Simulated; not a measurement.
Program: an electronic-structure code. Geometries: PBE0-D4/def2-TZVP. ΔE: electronic, gas phase. CCSD(T)/CBS is the MP2 limit (def2-TZVPP, def2-QZVPP) plus CCSD(T) − MP2 in def2-TZVPP, frozen cores. This one scheme is used for every species. DFT in def2-TZVPP. HSE06 is defined as in plane-wave codes. One conformer a species, not always the lowest.

Consider the ligand exchange at the Si–C bond: `F[SiH2]CC[SiH3]` + `CC[Si]O` → `CC[Si]O[SiH3]` + `CC[SiH2]F`.

```csv
level,ΔE (kJ/mol)
r2SCAN-D4,-103.0
r2SCAN0-D4,-105.8
HSE06-D4,-96.6
B2PLYP,-110.9
HSE06,-96.4
MP2/def2-SVP,-103.1
SCS-MP2/def2-TZVPP,-113.3
SCS-MP2/def2-QZVPP,-113.9
```

(1) What does CCSD(T)/CBS give? (Best estimate.)

Largest T1 diagnostic among the species: 0.013.

Answers

(1) The calculation gave: -106.7 kJ/mol. The listed levels differ from it by 3.7, 0.9, 10.1, -4.2, 10.3, 3.6, -6.6, -7.2 kJ/mol.

In def2-TZVPP, CCSD(T) changes the Hartree–Fock value by +25.9 kJ/mol (the triples alone add +3.6 kJ/mol) and MP2 changes it by +24.5 kJ/mol. From PBE to PBE0 (25 % exact exchange), in def2-TZVPP and without D4, ΔE moves by −6.3 kJ/mol. Leaving LDA and LC-ωPBE aside and taking each functional with its dispersion term where it has one, the values, not all of them listed here, spread over 28.7 kJ/mol, from BHLYP-D4 to PBE-D4. LDA lies +5.3 kJ/mol from PBE without D4.

CCSD(T)/CBS has its own doubt, a few kJ/mol and more with outer-core shells, so smaller differences from it don't rank the levels.

Wall times of runs on species here (10 to 14 atoms): LC-wPBE/def2-TZVPP single point (3 runs), 1.4 to 2.7 s each on 2 to 4 threads; CCSD(T)/def2-TZVPP single point (4 runs), 7.5 s to 2.9 min each on 2 to 4 threads, plus one NVIDIA H100 GPU for one of the runs. They ran on various AMD EPYC and Arm Neoverse processors (where recorded). Some hosts and some GPUs were shared, so the times are rough. The program was a development build.
